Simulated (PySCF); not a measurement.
Al₂Br₆, singlet, geometry from GFN2-xTB (such geometries of metal compounds can be far from the true shape).

PySCF was given this input:
```python
from pyscf import gto, scf, dft

mol = gto.Mole()
mol.atom = '''
    Al    1.766349   -0.015742   -0.034429
    Al   -1.731907   -0.003355   -0.002372
    Br    0.023208    1.743163   -0.035876
    Br    2.719119    0.002993    1.990394
    Br    2.664124   -0.041040   -2.084182
    Br    0.011126   -1.761871    0.013627
    Br   -2.647337    0.035334    2.039213
    Br   -2.667156   -0.035588   -2.035338
'''
mol.basis = 'cc-pvdz'
mol.charge = 0
mol.spin = 0
mol.verbose = 4
mol.build()

mf = dft.RKS(mol)
mf.xc = 'b3lyp'
mf = mf.density_fit(auxbasis='def2-universal-jkfit')
mf.kernel()
mf.analyze()
```

### Question
Estimate the HOMO-LUMO gap that DF-B3LYP/cc-pVDZ (PySCF) returns for this input.

### Answer
6.66 eV

### Question
What is the computed total energy (DF-B3LYP/cc-pVDZ)?

### Answer
-15930.2542 Eh

### Question
Predict the number of basis functions from DF-B3LYP/cc-pVDZ.

### Answer
198

### Question
What HOMO energy does DF-B3LYP/cc-pVDZ give?

### Answer
-8.28 eV

### Question
Estimate the dipole moment that DF-B3LYP/cc-pVDZ returns for this input.

### Answer
0.01 D
